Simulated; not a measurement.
Reactions of F3IZr, SMILES `[F][Zr]([F])([F])[I]`.

Calculated with an electronic-structure code (gas phase, PBE0-D4/def2-TZVP geometries, no zero-point term in ΔE). CCSD(T)/CBS is the MP2 limit (def2-TZVPP, def2-QZVPP) plus CCSD(T) − MP2 in def2-TZVPP, frozen cores. This one scheme is used for every species. Elements past krypton have def2 core potentials. For I, Se, Zr outer-core shells are correlated without core-valence functions, which leaves a few kJ/mol of doubt a bond. Scalar relativity is left out up to krypton. Each species was taken in one conformer, which may not be the lowest. Close contacts that the SMILES don't draw, and that count in the energies: I···B 2.50 Å in `BCI`.

Problem. Order these by ΔE at CCSD(T)/CBS, lowest first. (Best estimate.)
A. `[F][Zr]([F])([F])[I]` + `BCC#C` → `C#[C][Zr]([F])([F])[F]` + `BCI`
B. `[F][Zr]([F])([F])[I]` + H₂S → `[F][Zr]([F])([F])[SH]` + HI
C. `[F][Zr]([F])([F])[I]` + `[F][Al]([F])[I]` → `[F][Zr]([F])([I])[I]` + `[F][Al]([F])[F]`
D. `[F][Zr]([F])([F])[I]` + `C[SeH]` → `[F][Zr]([F])([F])[SeH]` + `CI`

Solution. C (-1.7 kcal/mol), D (+10.9 kcal/mol), B (+14.4 kcal/mol), A (+26.3 kcal/mol).

Largest T1 diagnostic: 0.018, for `[F][Zr]([F])([F])[SH]`.

Wall times of runs on species here (2 to 9 atoms): PBE0-D4/def2-TZVPP single point (13 runs), 0.25 to 3.5 s each; PBE0-D4/def2-TZVP vibrational analysis (12 runs), 2.9 s to 1.7 min each. They ran on 2 to 4 threads of various AMD EPYC, Arm Neoverse and Intel Xeon processors (where recorded). Some hosts were shared, and the program was a development build.
